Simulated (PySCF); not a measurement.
How methods differ on the fine-structure interval of Rn⁺

Rn⁺ [Xe] 4f14 5d10 6s2 6p5 [6p1/2^2 6p3/2^3, M_J = 3/2] → Rn⁺ [Xe] 4f14 5d10 6s2 6p5 [6p1/2^1 6p3/2^4, M_J = 1/2], as a difference of total energies. Calculation: PySCF 2.14, in x2c-TZVPall-2c (11s11p9d3f, 110 functions); the two-component X2C-1e Hamiltonian. Correlated levels: [Kr] 4d10 4f14 frozen; the 24 highest virtual spinors dropped. "Screened" scales the spin-orbit matrix elements by Boettger's factors to mimic the two-electron term; Breit and QED terms are absent.

| method | fine-structure interval (cm⁻¹) |
| --- | --- |
| GHF (screened spin-orbit) | 30948 |
| GMP2 (screened spin-orbit) | 30573 |
| GHF (bare spin-orbit) | 31775 |
